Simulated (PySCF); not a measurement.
# Pa⁶⁷⁺: ionisation energy

Pa⁶⁷⁺ [Ar] 3d6 [3d3/2^4 3d5/2^2, M_J = 4] → Pa⁶⁸⁺ [Ar] 3d5 [3d3/2^4 3d5/2^1, M_J = 5/2], as a difference of total energies. Computed with PySCF 2.14 in an uncontracted even-tempered set (15 s from 23 bohr⁻², ratio 2.8; 13 p from 30 bohr⁻², ratio 2.8; 8 d from 30 bohr⁻², ratio 2.8; 3 f from 100 bohr⁻², ratio 3), with the two-component X2C-1e Hamiltonian. Correlated levels: [Ne] frozen; the 72 highest virtual spinors dropped. "Screened" scales the spin-orbit matrix elements by Boettger's factors to mimic the two-electron term; Breit and QED terms are absent.

| method | ionisation energy (eV) |
| --- | --- |
| GHF (spin-free) | 7922.4 |
| GMP2 (spin-free) | 7923.4 |
| GHF (screened spin-orbit) | 7870.0 |
| GMP2 (screened spin-orbit) | 7869.7 |

Breit and QED terms and the two-electron picture change are absent.

The spin-free rows relax to the high-spin LS determinant and lack the spin-orbit shift.

The labels give the starting determinants; with spin-orbit coupling the two ends relaxed to ⟨J²⟩ = 20.00, ⟨L²⟩ = 13.84, ⟨S²⟩ = 2.74 and ⟨J²⟩ = 8.75, ⟨L²⟩ = 7.21, ⟨S²⟩ = 2.65.

For comparison: 7870 ± 40 eV (theoretical estimate listed by NIST; NIST Atomic Spectra Database, ionization energies).
